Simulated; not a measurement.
Reactions of C$_{2}$H$_{6}$BNSe (`CB(N)C=[Se]`).

Computed with an electronic-structure code on PBE0-D4/def2-TZVP structures; ΔE is electronic, products minus reactants. CCSD(T)/CBS adds triple-zeta CCSD(T) − MP2 to the extrapolated MP2 energy (def2 sets, frozen cores). This one scheme is used for every species. Functionals use def2-TZVPP. Elements past krypton have def2 core potentials. For Br, Se, Te outer-core shells are correlated without core-valence functions, which leaves a few kJ/mol of doubt a bond. Scalar relativity is left out up to krypton. Each species was taken in one conformer, which may not be the lowest.

```csv
reaction,PBE-D4 (kJ/mol),r2SCAN-D4 (kJ/mol),CCSD(T)/CBS(def2) (kJ/mol)
`CB(N)C=[Se]` + HBr → `[Se]=CBr` + `CBN`,46,51,62
`CB(N)C=[Se]` + H₂Te → `CB(N)[TeH]` + `C=[Se]`,-25,-24,-31
`CB(N)C=[Se]` + `C=C` → `C=CC=[Se]` + `CBN`,8,8,18
`CB(N)C=[Se]` + CH₃SH → `CSB(C)N` + `C=[Se]`,-42,-44,-43
`CB(N)C=[Se]` + HCl → `CB(N)Cl` + `C=[Se]`,-67,-72,-70
`CB(N)C=[Se]` + NH₃ → `CB(N)N` + `C=[Se]`,-56,-61,-61
`CB(N)C=[Se]` + HBr → `CB(N)Br` + `C=[Se]`,-59,-64,-66
```

Largest T1 diagnostic: 0.018, for `C=CC=[Se]`.

Wall times of runs on species here (2 to 13 atoms): PBE-D4/def2-TZVPP single point (16 runs), 0.25 to 3 s each; PBE0-D4/def2-TZVP vibrational analysis (13 runs), 1.5 s to 2.3 min each. They ran on 2 to 4 threads of various AMD EPYC, Arm Neoverse and Intel Xeon processors (where recorded). Some hosts were shared, so the times are rough. The program was a development build.
